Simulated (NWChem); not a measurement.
```
            SMILES  formula       geometry optimised at
-  ---------------  -------  --------------------------
A        [SH][CdH]    CdH2S         PBE-D3(BJ)/def2-SVP
B     [OH][Sr][Cl]   SrHOCl               PBE0/def2-SVP
C  [NH2][SnH2][Cl]  SnNH4Cl               PBE0/def2-SVP
D          OCB(O)O   CH5BO3  B3LYP/6-31G* (spherical d)
```

Rank by lowest singlet excitation energy, lowest first, as NWChem gives it at B3LYP/def2-SVP, full TDDFT; def2 core potentials past Kr. Flexible species stand in one conformer each, which need not be the lowest.

B (4.02 eV), A (4.61 eV), C (5.80 eV), D (6.87 eV)
